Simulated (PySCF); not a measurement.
Lowest singlet excitation (eV) of eight silicon and germanium compounds: TDDFT-PBE beside TDDFT-M06-2X, computed with PySCF for isolated molecules in the bases named; differences from unrounded values. The eight are the first of their class met in an unordered collection, after screening for sound electronic states; none was chosen by its value. Each molecule has one DFT geometry for both levels.

```
molecule                                                                                                                  basis  TDDFT-M06-2X  TDDFT-PBE  difference
--------------------------------------------------------------------------------------------------------------------  ---------  ------------  ---------  ----------
CH5FOSi2, SMILES F[Si@H]1CO[SiH2]1                                                                                    def2-SVPD          5.80       5.17       -0.63
Si(OMe)(SiH3) (CH6OSi2), SMILES CO[Si][SiH3] (connectivity only; charge and spin as stated), neutral, multiplicity 1  def2-SVPD          2.08       2.20        0.12
2-chlorosilylethanol (C2H7ClOSi), SMILES [SiH2](CCO)Cl                                                                def2-SVPD          7.17          …           …
C3H9NSi, SMILES NC/C=C/[SiH3]                                                                                         def2-SVPD          5.92       4.49       -1.42
Si(Cl)2(NCO)(OH) (CHCl₂NO₂Si), SMILES O=C=N[Si](O)(Cl)Cl                                                              def2-SVPD          6.90          …           …
B(Me)2(OSiH3) (C2H9BOSi), SMILES CB(C)O[SiH3]                                                                         def2-SVPD          6.55       6.00       -0.55
C4H9FSi, SMILES C[C@H]1C[C@@]1(F)[SiH3]                                                                               def2-SVPD          7.51          …           …
Si(Cl)(F)2(NCO) (CClF₂NOSi), SMILES O=C=N[Si](F)(F)Cl                                                                 def2-SVPD          7.01       6.98       -0.03
```

Complete the blanks. (An estimate is asked for; the answer gives what the named calculation found.)


- Si(Cl)2(NCO)(OH) (CHCl₂NO₂Si), SMILES O=C=N[Si](O)(Cl)Cl, TDDFT-PBE: 6.58
- Si(Cl)2(NCO)(OH) (CHCl₂NO₂Si), SMILES O=C=N[Si](O)(Cl)Cl, difference: -0.32
- C4H9FSi, SMILES C[C@H]1C[C@@]1(F)[SiH3], TDDFT-PBE: 6.44
- C4H9FSi, SMILES C[C@H]1C[C@@]1(F)[SiH3], difference: -1.07
- 2-chlorosilylethanol (C2H7ClOSi), SMILES [SiH2](CCO)Cl, TDDFT-PBE: 6.00
- 2-chlorosilylethanol (C2H7ClOSi), SMILES [SiH2](CCO)Cl, difference: -1.17

TDDFT-PBE lies below TDDFT-M06-2X in 7 and above it in 1 of the eight; the mean signed difference is -0.63 and the largest -1.42 eV.
